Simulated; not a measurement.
Reactions of C2H6F2Si (`C[SiH](F)CF`).

Computed with an electronic-structure code on PBE0-D4/def2-TZVP structures; ΔE is electronic, products minus reactants. CCSD(T)/CBS adds triple-zeta CCSD(T) − MP2 to the extrapolated MP2 energy (def2 sets, frozen cores). This one scheme is used for every species. Elements past krypton have def2 core potentials. For Zr outer-core shells are correlated without core-valence functions, which leaves a few kJ/mol of doubt a bond. One conformer a species, not always the lowest.

**Question.** Order these by ΔE at CCSD(T)/CBS, lowest first. (An estimate is asked.)
A. `C[SiH](F)CF` + CH₃OH → `CO[SiH](C)F` + fluoromethane
B. `C[SiH](F)CF` + `N[SiH3]` → `C[SiH](F)N[SiH3]` + fluoromethane
C. `C[SiH](F)CF` + `CC(N)=O` → `CNC(C)=O` + `FC[SiH2]F`
D. `C[SiH](F)CF` + H₂S → `C[SiH](F)CS` + H–F
E. `C[SiH](F)CF` + `[OH][Zr]([OH])([OH])[SH]` → `C[O][Zr]([OH])([OH])[SH]` + `FC[SiH2]F`
F. `C[SiH](F)CF` + `FBS` → `FBSCF` + `C[SiH2]F`
G. `C[SiH](F)CF` + ethanol → `CCOCF` + `C[SiH2]F`
H. `C[SiH](F)CF` + H₂ → `C[SiH2]F` + fluoromethane

**Answer.** A (-135.7 kJ/mol), B (-99.9 kJ/mol), D (-66.5 kJ/mol), H (-35.1 kJ/mol), G (+14.0 kJ/mol), F (+29.1 kJ/mol), C (+76.5 kJ/mol), E (+100.2 kJ/mol).

Largest T1 diagnostic: 0.017, for `[OH][Zr]([OH])([OH])[SH]`.

Wall times of runs on species here: PBE0-D4/def2-TZVP vibrational analysis (16 runs), 0.15 s to 3.4 min each. They ran on 2 to 4 threads of various AMD EPYC and Arm Neoverse processors (where recorded), plus one NVIDIA H100 GPU for one of the runs. Some shared hosts and GPUs; development build.
